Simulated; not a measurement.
Geometry optimisation, DFT PBE-D3(BJ), scalar-relativistic, plane waves, PAW.

The input (input.yaml):

```yaml
accuracy: low
crystal:
  lattice:
    - [7.829735, 0.0, 0.0]
    - [0.0, 7.829735, 0.0]
    - [0.0, 0.0, 7.829735]
  atoms:
    - { symbol: C, position: [0.0103412, 0.7580314, 0.2474241] }
    - { symbol: C, position: [0.1185316, 0.8507593, 0.1147482] }
    - { symbol: H, position: [-0.1255284, 0.7665713, 0.2166329] }
    - { symbol: H, position: [0.0438836, 0.6227167, 0.254239] }
    - { symbol: H, position: [0.0285629, 0.8127209, 0.3745407] }
    - { symbol: H, position: [0.2544013, 0.8422194, 0.1455394] }
    - { symbol: H, position: [0.1003099, 0.7960698, -0.0123685] }
    - { symbol: H, position: [0.0849892, 0.986074, 0.1079333] }
    - { symbol: C, position: [0.2704101, 0.3036958, 0.4685498] }
    - { symbol: C, position: [0.0983498, 0.2914744, 0.3782591] }
    - { symbol: H, position: [0.3492418, 0.1915447, 0.4422956] }
    - { symbol: H, position: [0.3414879, 0.4162756, 0.426653] }
    - { symbol: H, position: [0.2542577, 0.3127679, 0.6068914] }
    - { symbol: H, position: [0.0195181, 0.4036256, 0.4045132] }
    - { symbol: H, position: [0.1145022, 0.2824023, 0.2399174] }
    - { symbol: H, position: [0.027272, 0.1788946, 0.4201558] }
    - { symbol: C, position: [0.5978498, -0.0298283, 0.6099079] }
    - { symbol: C, position: [0.6633683, 0.1301291, 0.6995041] }
    - { symbol: H, position: [0.4600335, -0.0230132, 0.5888884] }
    - { symbol: H, position: [0.6589629, -0.0466117, 0.4855491] }
    - { symbol: H, position: [0.6236199, -0.1442086, 0.6856354] }
    - { symbol: H, position: [0.8011846, 0.123314, 0.7205236] }
    - { symbol: H, position: [0.6375982, 0.2445094, 0.6237766] }
    - { symbol: H, position: [0.6022552, 0.1469124, 0.8238629] }
    - { symbol: C, position: [0.5484735, 0.9055276, 0.1961367] }
    - { symbol: C, position: [0.579733, 1.0938235, 0.1577441] }
    - { symbol: H, position: [0.4400339, 0.8889604, 0.2824384] }
    - { symbol: H, position: [0.5210896, 0.8341031, 0.079388] }
    - { symbol: H, position: [0.6599964, 0.8471407, 0.2564296] }
    - { symbol: H, position: [0.6881726, 1.1103907, 0.0714424] }
    - { symbol: H, position: [0.4682101, 1.1522103, 0.0974512] }
    - { symbol: H, position: [0.6071169, 1.165248, 0.2744928] }
    - { symbol: "N", position: [0.7591905, 0.565553, 0.6985254] }
    - { symbol: "N", position: [0.8886946, 0.5253069, 0.7478906] }
    - { symbol: "N", position: [0.5981148, 0.5146557, 0.4153259] }
    - { symbol: "N", position: [0.7054443, 0.5247978, 0.3193806] }
    - { symbol: "N", position: [0.3408351, 0.8459589, 0.8548357] }
    - { symbol: "N", position: [0.2821376, 0.8366011, 0.7233251] }
    - { symbol: "N", position: [0.3317085, 0.5363204, 0.9177891] }
    - { symbol: "N", position: [0.2947267, 0.5341027, 1.0572718] }
basis:
  ecutwfc: 420.0
kpoints:
  mp_grid: { grid: [1, 1, 1] }
hamiltonian:
  xc: pbe
  dispersion: d3bj
scf:
  occupations: { method: fermi_dirac, width: 0.05 }
  lower_state_search: "off"
relax:
  f_tol: 0.3
  max_steps: 15
  adjacent_minimum: "off"
output:
  write_density: true
  write_potential: true
  elf: true
  volumetric_format: npy
```

Launched with:

```bash
$ dft run input.yaml --threads 1 --pin off --max-ram 3072MiB --backend cpu --events-out ev --progress --plain --runs-dir out
```

Where does it end, and by what steps?

It did not converge within its limit. The force dipped under the threshold on the way, but the program's further checks kept it going. Limits of this set-up: coarse k mesh, low accuracy level. After 15 steps the energy has fallen by 1.643 eV; N33 moved furthest, 1.46 Å.

| step | energy less start (eV) | largest force component (eV/Å) | accepted |
| --- | --- | --- | --- |
| 0 | 0.0000 | 3.950 | yes |
| 1 | -0.7335 | 1.630 | yes |
| 2 | -0.9950 | 3.557 | yes |
| 3 | -1.2291 | 2.159 | yes |
| 4 | -1.3894 | 1.102 | yes |
| 5 | -1.4815 | 0.259 | yes |
| 6 | -1.4815 | 0.258 | yes |
| 7 | -1.5204 | 1.087 | yes |
| 8 | -1.4857 | 3.532 | no |
| 9 | -1.5504 | 0.516 | yes |
| 10 | -1.5705 | 0.515 | yes |
| 11 | -1.5897 | 1.140 | yes |
| 12 | -1.5702 | 2.415 | no |
| 13 | -1.6089 | 0.708 | yes |
| 14 | -1.6303 | 0.628 | yes |
| 15 | -1.6431 | 1.242 | yes |

```xyz
40
Lattice="7.8297 0.0000 0.0000 0.0000 7.8297 0.0000 0.0000 0.0000 7.8297" Properties=species:S:1:pos:R:3
C 0.208 5.935 1.820
C 0.414 6.992 0.740
H -0.857 5.819 2.063
H 0.580 4.952 1.506
H 0.726 6.201 2.749
H 1.476 7.096 0.483
H -0.129 6.740 -0.180
H 0.054 7.975 1.071
C 1.784 2.305 3.935
C 0.461 2.176 3.190
H 2.526 1.582 3.570
H 2.212 3.307 3.811
H 1.657 2.138 5.013
H -0.264 2.921 3.541
H 0.591 2.330 2.111
H 0.010 1.184 3.331
C 5.463 -0.384 4.736
C 5.604 0.897 5.549
H 4.522 -0.399 4.173
H 6.281 -0.494 4.012
H 5.471 -1.272 5.381
H 6.545 0.910 6.116
H 5.598 1.786 4.906
H 4.782 1.006 6.268
C 4.252 7.174 1.130
C 4.561 8.652 1.341
H 3.394 6.854 1.735
H 4.022 6.954 0.078
H 5.104 6.545 1.416
H 5.443 8.964 0.767
H 3.722 9.290 1.029
H 4.764 8.870 2.397
N 6.254 4.274 6.891
N 7.239 3.886 6.582
N 4.627 4.304 3.425
N 5.116 3.880 2.532
N 2.250 7.033 5.573
N 1.237 6.794 5.181
N 2.978 4.072 6.939
N 2.633 3.771 7.942
```

Time of the run: 48 s on 1 thread of Intel(R) Xeon(R) Platinum 8488C (Sapphire Rapids), with other jobs on the host, peak memory 0.57 GiB.
